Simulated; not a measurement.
Zr II, 39 electrons, occupied as [Kr] 4d2 4f1 (not the ground configuration). Method: Dirac Kohn-Sham, PW91, spin-unpolarised, spherical densities, finite nucleus; open shells fill j = l - 1/2 first; Fermi nuclear charge, rms radius 4.2694 fm; computed with a radial shooting solver on a logarithmic mesh with Libxc functionals.

Spin-orbit splittings of the eigenvalues, e(l+1/2) - e(l-1/2), with zeta = 2 splitting/(2l+1) and mean radii in bohr:

shell	occ.	splitting (eV)	zeta (eV)	<r> j=l-1/2	<r> j=l+1/2
2p	6	85.91	57.27	0.1386	0.1430
3p	6	13.68	9.119	0.4549	0.4654
3d	10	2.499	0.9995	0.4504	0.4540
4p	6	1.787	1.191	1.343	1.373
4d	2	0.1548	0.06190	2.010	2.026
4f	1	0.00004412	0.00001261	8.469	8.469

Time and hardware: the calculation behind this took 0.12 s of wall time on one thread (processor not recorded).
